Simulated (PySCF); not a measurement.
Gas-phase reaction: 6 CuH + 2 C3H3 (propargyl) ⇌ 3 Cu2 + 2 C3H6 (cyclic)

Method: PySCF energies plus ideal-gas RRHO corrections (1 bar). † marks an energy on the PBE0/def2-TZVP geometry and frequencies; other levels use their own. MP2 freezes the core. Open shells (unrestricted): C3H3 (propargyl) (multiplicity 2); the rest are closed-shell singlets. B3LYP is the form with VWN-RPA correlation. Cu: all electrons, no relativistic terms. MP2 isn't extrapolated to the basis-set limit; its ΔH°(298 K) is -1058.6 kJ in def2-SVP and -973.3 kJ in def2-TZVPP. The harmonic model lacks anharmonicity and excited electronic states, which grow with temperature; levels with a mode under 35 cm⁻¹ are left out. Warning, spin contamination: C3H3 (propargyl) (MP2/def2-TZVPP†).

```json
[
 {"level": "B3LYP/def2-TZVP†", "ΔE electronic, kJ": "-995", "ΔH°(298 K), kJ": "-871", "ΔS°(298 K), J/K": "-485", "ΔG°(600 K), kJ": "-572"},
 {"level": "MP2/def2-TZVPP†", "ΔE electronic, kJ": "-1097", "ΔH°(298 K), kJ": "-973", "ΔS°(298 K), J/K": "-485", "ΔG°(600 K), kJ": "-675"},
 {"level": "PBE0/def2-TZVP", "ΔE electronic, kJ": "-1096", "ΔH°(298 K), kJ": "-972", "ΔS°(298 K), J/K": "-485", "ΔG°(600 K), kJ": "-673"},
 {"level": "r2SCAN/def2-TZVP†", "ΔE electronic, kJ": "-999", "ΔH°(298 K), kJ": "-875", "ΔS°(298 K), J/K": "-485", "ΔG°(600 K), kJ": "-576"},
 {"level": "LDA/def2-TZVP†", "ΔE electronic, kJ": "-1136", "ΔH°(298 K), kJ": "-1012", "ΔS°(298 K), J/K": "-485", "ΔG°(600 K), kJ": "-713"}
]
```
ΔH° is lowest at LDA/def2-TZVP† and highest at B3LYP/def2-TZVP†. No reference value is set beside these.
